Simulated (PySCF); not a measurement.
Start geometry of `[O+]#[C-]->[Pt](<-[C-]#[O+])(<-[C-]#[S+])<-[C-]#[S+]` (Pt(CS)2(CO)2) from GFN2-xTB (Å):
```
atom  x, y, z in Å
Pt1   -0.021   -0.080   -0.045
C2    -0.078   -0.033    1.938
S3    -0.070   -0.037    3.456
C4     1.910    0.012   -0.722
S5     3.266    0.006   -1.217
C6    -0.987    1.652   -0.697
O7    -1.431    2.603   -1.037
C8    -0.950   -1.615   -0.713
O9    -1.506   -2.576   -0.988
```

**Question.** What comes out of this run: PySCF, PBE0-D3(BJ)/def2-SVP geometry optimisation, gas phase, def2 core potentials past Kr?

**Answer.** 
```
atom  x, y, z in Å
Pt1   -0.0057   -0.0146   -0.0001
C2    -0.1087    0.0126    1.9287
S3    -0.1115    0.0317    3.4729
C4     1.8163   -0.0372   -0.6380
S5     3.2947   -0.0351   -1.0845
C6    -0.9155    1.5913   -0.7569
O7    -1.3793    2.5478   -1.1639
C8    -0.9791   -1.6085   -0.7013
O9    -1.4785   -2.5575   -1.0825
```

The energy falls by 0.603 eV over 11 energy and gradient evaluations, the largest force component goes from 0.1562 to 3.7e-04 Eh/bohr, and the atoms move by 0.072 Å rms after alignment. The bond that changes most is Pt1–C4 (ends: platinum bonded to 4 C; carbon bonded to Pt and S), which shortens by 0.118 Å. Bonds longer at the end by more than 0.005 Å: 4 of 8; shorter: 4. Among the angles that change most is C2–Pt1–C6, from 106.2° to 110.1°. Rotational constants go from 745.2, 579.2, 509.0 to 745.5, 594.9, 511.7 MHz. The orientation of the end geometry is arbitrary; only internal coordinates are fixed.

The run used 152 basis functions and 94 SCF cycles in all. On one thread of an Intel Xeon Platinum 8488C, shared host, this took 3.4 min of wall time and 0.62 GiB of memory at its peak.

PBE0-D3(BJ)/def2-SVP frequencies: not computed here.
